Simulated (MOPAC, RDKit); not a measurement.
System: C₃H₇F, net charge 0, singlet state. SMILES: CCCF

Atoms: C1, C2, C3, F4, H5, H6, H7, H8, H9, H10, H11. Bonds: C1-C2, C1-H5, C1-H6, C1-H7, C2-C3, C2-H8, C2-H9, C3-F4, C3-H10, C3-H11.

Bond lengths (Å) and angles (degrees) optimised at MMFF94 with RDKit; AM1 with MOPAC; PM7 with MOPAC; MNDO with MOPAC, each started from the B3LYP-D3(BJ)/def2-TZVP structure (unnamed code) of the last column. A row stands for all coordinates that are equal there; 13 of 25 kinds are shown. No wavenumbers were computed at MMFF94, MNDO, so these may be saddle points.

| coordinate | MMFF94 | AM1 | PM7 | MNDO | B3LYP-D3(BJ)/def2-TZVP |
|---|---|---|---|---|---|
| C1-C2 | 1.520 | 1.505 | 1.527 | 1.529 | 1.526 |
| C1-H5 | 1.095 | 1.117 | 1.098 | 1.108 | 1.090 |
| C1-H6 | 1.095 | 1.117 to 1.121 | 1.096 to 1.109 | 1.109 to 1.114 | 1.093 |
| C1-H7 | 1.095 | 1.116 | 1.096 | 1.110 | 1.091 |
| C2-C3 | 1.518 | 1.527 | 1.533 | 1.556 | 1.512 |
| C2-H9 | 1.095 | 1.121 | 1.107 | 1.114 | 1.095 |
| C3-F4 | 1.359 | 1.382 | 1.361 | 1.352 | 1.401 |
| C3-H10 | 1.094 | 1.125 | 1.114 | 1.123 | 1.094 |
| C1-C2-C3 | 111.7 | 111.9 | 111.7 | 116.3 | 113.3 |
| C2-C3-F4 | 109.2 | 112.3 | 109.3 | 113.7 | 110.3 |
| C2-C1-H5 | 111.1 | 110.2 | 111.5 | 112.0 | 110.8 |
| C2-C1-H6 | 111.0 | 110.8 | 111.8 | 111.7 | 111.0 |
| C2-C1-H7 | 110.2 | 110.4 | 111.3 | 110.0 | 111.1 |

A range marks coordinates that this level makes unequal.

Mean signed difference of all 10 bond lengths from B3LYP-D3(BJ)/def2-TZVP: MMFF94 -0.003 Å, AM1 0.017 Å, PM7 0.007 Å, MNDO 0.015 Å.
